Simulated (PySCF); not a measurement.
## fac-Mo(dien)(CO)3: computed shieldings and shifts

fac-Mo(dien)(CO)3, C7H13MoN3O3, point group C1.

Cartesian coordinates in Å; atom numbers follow the order of the lines, from 1:
```xyz
27

Mo   -1.111   -0.467   -0.460
N    -0.692    1.833   -0.572
C     0.569    1.949   -1.304
C     1.661    1.186   -0.570
N     1.228   -0.153   -0.140
C     1.640   -0.523    1.223
C     0.556   -1.273    1.979
N    -0.715   -0.561    1.844
H    -0.671    2.382    0.288
H    -1.469    2.188   -1.127
H     0.409    1.520   -2.303
H     0.899    2.996   -1.440
H     1.937    1.754    0.334
H     2.569    1.147   -1.195
H     1.535   -0.857   -0.807
H     2.574   -1.110    1.232
H     1.860    0.410    1.767
H     0.877   -1.395    3.031
H     0.418   -2.277    1.555
H    -0.712    0.303    2.388
H    -1.488   -1.125    2.193
C    -1.180   -0.522   -2.386
O    -1.197   -0.560   -3.554
C    -3.040   -0.473   -0.475
O    -4.206   -0.462   -0.470
C    -1.190   -2.393   -0.493
O    -1.213   -3.562   -0.517
```

GIAO calculations in PySCF 2.14 on the PBE0-D3(BJ)/def2-SVP structure: isolated species, scalar relativity only through the core potential, equivalent atoms averaged; basis pcSseg-1 (def2-TZVP on Mo).

(1) Give the isotropic shieldings (ppm) with KT2, PBE0.

(2) And the chemical shifts, against references computed in the same way?

(3) Which part of the shielding of O25 depends on the functional?

Answers

(1) 
```tsv
atoms	environment	KT2	PBE0
O25	oxygen bonded to C	-84.5	-101.9
O23/O27	oxygen bonded to C	-79.5	-93.5
N5	nitrogen bonded to 2 C, Mo, H	222.7	233.6
N2/N8	nitrogen bonded to C, Mo, 2 H	226.8	235.0
C24	carbon bonded to Mo, O	-29.5	-54.8
C22/C26	carbon bonded to Mo, O	-27.9	-52.5
C4/C6	carbon bonded to C, N, 2 H	123.5	126.2
C3/C7	carbon bonded to C, N, 2 H	135.1	138.2
H15	hydrogen on a nitrogen bonded to 2 C, Mo	27.85	28.26
H11/H12/H18/H19	hydrogen on a carbon bonded to C, N	27.95	28.19
H13/H14/H16/H17	hydrogen on a carbon bonded to C, N	28.69	28.86
H9/H10/H20/H21	hydrogen on a nitrogen bonded to C, Mo	29.41	29.69
HOMO–LUMO gap (eV)	–	2.69	4.40
```

(2) 
```tsv
atoms	nucleus, reference	KT2	PBE0
O25	17O, H2O	415.2	436.5
O23/O27	17O, H2O	410.1	428.0
N5	15N, NH3	41.6	32.1
N2/N8	15N, NH3	37.5	30.7
C24	13C, TMS	212.8	239.2
C22/C26	13C, TMS	211.2	236.9
C4/C6	13C, TMS	59.7	58.2
C3/C7	13C, TMS	48.2	46.2
H15	1H, TMS	3.33	3.01
H11/H12/H18/H19	1H, TMS	3.23	3.07
H13/H14/H16/H17	1H, TMS	2.49	2.40
H9/H10/H20/H21	1H, TMS	1.77	1.58
```

(3) Diamagnetic: KT2 405, PBE0 403 ppm; paramagnetic: KT2 -489, PBE0 -505 ppm. The diamagnetic part, set mainly by inner electrons, hardly moves; the paramagnetic part goes with low-lying magnetically allowed excitations and carries the spread.

Mo is described by an effective core potential, so it has no shielding of its own here; spin–orbit effects on the atoms bonded to it, which can be large, are absent, and the values of these neighbours are rough. The averaged H atoms aren't alike in the static structure (σ from 28 to 31 ppm); the average presumes fast exchange among these sites. Unscaled 17O shifts of doubly bonded oxygen tend to come out too high, by tens of ppm or more. Experimental scales use liquid or dissolved standards, which lie at an offset from isolated NH3 (liquid NH3: subtract about 20 ppm) and H2O (liquid H2O: subtract about 36 ppm).

Wall times with 27 atoms in the input: PBE0/pcSseg-1 Mo:def2-TZVP NMR shielding, 93 s; KT2/pcSseg-1 Mo:def2-TZVP NMR shielding, 94 s. They ran on 2 threads of Intel Xeon 6975P-C. The times give a sense of scale, and aren't a controlled comparison. The hosts were shared, so the times are rough.
